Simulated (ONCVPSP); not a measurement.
PBEsol ONCV dataset for samarium, scalar-relativistic all-electron reference.

ONCVPSP 4.0.1 was run on this input:

```
# ATOM AND REFERENCE CONFIGURATION
# atsym  z   nc   nv     iexc    psfile
  Sm 62.00    8    6  -116133      upf
#
#   n    l    f
    1    0    2.00
    2    0    2.00
    2    1    6.00
    3    0    2.00
    3    1    6.00
    3    2   10.00
    4    0    2.00
    4    1    6.00
    4    2   10.00
    4    3    5.00
    5    0    2.00
    5    1    6.00
    5    2    1.00
    6    0    2.00
#
# PSEUDOPOTENTIAL AND OPTIMIZATION
# lmax
    3
#
#   l,   rc,      ep,       ncon, nbas, qcut
    0    2.65    0.00    4    9    4.10
    1    1.95    0.00    4    8    5.80
    2    1.30    0.00    4    8   11.70
    3    1.30    0.00    5   10   11.70
#
# LOCAL POTENTIAL
# lloc, lpopt,  rc(5),   dvloc0
    4    5    0.95    6.00
#
# VANDERBILT-KLEINMAN-BYLANDER PROJECTORs
# l, nproj, debl
    0    3    3.40
    1    2    1.00
    2    2    0.70
    3    2    2.70
#
# MODEL CORE CHARGE
# icmod, fcfact, rcfact
    1    0.75    0.00
#
# LOG DERIVATIVE ANALYSIS
# epsh1, epsh2, depsh
   -6.00    5.00    0.04
#
# OUTPUT GRID
# rlmax, drl
    6.00    0.01
#
# TEST CONFIGURATIONS
# ncnf
    4
# nvcnf
#   n    l    f
    6
    4    2   10.00
    4    3    6.00
    5    0    2.00
    5    1    6.00
    5    2    0.00
    6    0    2.00
#
    6
    4    2   10.00
    4    3    6.00
    5    0    2.00
    5    1    6.00
    5    2    0.00
    6    0    1.00
#
    6
    4    2   10.00
    4    3    6.00
    5    0    2.00
    5    1    6.00
    5    2    0.00
    6    0    0.00
#
    6
    4    2   10.00
    4    3    6.00
    5    0    2.00
    5    1    6.00
    5    2    1.00
    6    0    1.00
#
```

Command:

```bash
oncvpsp.x < Sm.dat > Sm.out
```

The program printed (shortened: citation, most of the input echo, consistency checks and plot data are left out):

```
[... start of the log left out ...]
   4   1  6.0000   -9.30750280
   4   2 10.0000   -4.95328144   -4.96289843   -9.62D-03
   4   3  6.0000   -0.31664111   -0.32546514   -8.82D-03
   5   0  2.0000   -1.81823721   -1.79688826    2.13D-02
   5   1  6.0000   -1.08067787   -1.07977075    9.07D-04
   6   0  1.0000   -0.30927847   -0.30783158    1.45D-03

    Total energies and differences
      AE_ref= -1.04234258D+04  AE_tst= -1.04233158D+04  dif=  1.10D-01
      PS_ref= -3.14219308D+02  PS_tst= -3.14113800D+02  dif=  1.06D-01
      PSP excitation error=  4.52D-03

Test configuration 3

   n   l     f        eae           eps        diff
   1   0  2.0000-1715.22033636
   2   0  2.0000 -280.70129655
   2   1  6.0000 -250.47262991
   3   0  2.0000  -61.86891563
   3   1  6.0000  -52.42080051
   3   2 10.0000  -39.62621867
   4   0  2.0000  -12.67341177
   4   1  6.0000   -9.56881002
   4   2 10.0000   -5.21499389   -5.22735551   -1.24D-02
   4   3  6.0000   -0.57832354   -0.58861542   -1.03D-02
   5   0  2.0000   -2.08300635   -2.06107757    2.19D-02
   5   1  6.0000   -1.34324387   -1.34170035    1.54D-03

    Total energies and differences
      AE_ref= -1.04234258D+04  AE_tst= -1.04229120D+04  dif=  5.14D-01
      PS_ref= -3.14219308D+02  PS_tst= -3.13711771D+02  dif=  5.08D-01
      PSP excitation error=  6.30D-03

Test configuration 4

sratom123: lschfb convergence ERROR n,l,iter=   4   3   4
```

The run stopped because the all-electron bound-state solver failed for one shell.

The run took about 5.2 s on one core of a shared server CPU.
